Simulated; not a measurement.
Relaxation of C3H9NSi (14 atoms, charge 0, multiplicity 1), to a largest force component of 0.02 eV/Å in at most 40 steps.

Computed with an electronic-structure code, RKS revPBE/6-31G.

```xyz
14
Properties=species:S:1:pos:R:3
C -1.680 0.406 -0.431
N -0.613 -0.139 0.273
C 0.293 -0.777 -0.697
C 1.613 -0.697 0.297
Si 0.608 0.695 1.100
H -1.416 1.204 -1.195
H -2.384 0.953 0.258
H -2.270 -0.310 -0.959
H 0.500 -0.208 -1.579
H 0.048 -1.800 -0.943
H 1.642 -1.586 0.965
H 2.517 -0.457 -0.145
H 0.759 2.062 0.487
H 0.371 0.625 2.599
```

Task: Where does it end, and by what steps?

Result: The forces met the threshold. The force dipped under the threshold on the way, but the program's further checks kept it going. Limits of this set-up: no polarisation functions. After 13 steps the energy has fallen by 1.074 eV; H13 moved furthest, 0.81 Å.

```csv
step,energy less start (eV),largest force component (eV/Å),accepted
0,0.0000,3.141,yes
1,-0.8251,1.440,yes
2,-1.0020,0.404,yes
3,-1.0094,0.780,yes
4,-1.0255,0.531,yes
5,-1.0508,0.189,yes
6,-1.0702,0.144,yes
7,-1.0716,0.039,yes
8,-1.0731,0.038,yes
9,-1.0703,0.303,no
10,-1.0735,0.011,yes
11,-1.0737,0.081,yes
12,-1.0739,0.031,yes
13,-1.0740,0.005,yes
```

```xyz
14
Properties=species:S:1:pos:R:3
C -1.846 0.494 -0.562
N -0.512 0.190 -0.072
C 0.391 -0.810 -0.713
C 1.631 -0.661 0.249
Si 0.625 0.701 1.226
H -1.833 0.899 -1.598
H -2.317 1.252 0.086
H -2.504 -0.403 -0.562
H 0.635 -0.552 -1.766
H -0.037 -1.836 -0.707
H 1.862 -1.572 0.822
H 2.544 -0.303 -0.250
H 1.131 2.145 1.203
H 0.215 0.427 2.674
```

Time of the run: 26 s on 1 CPU thread of a shared host.
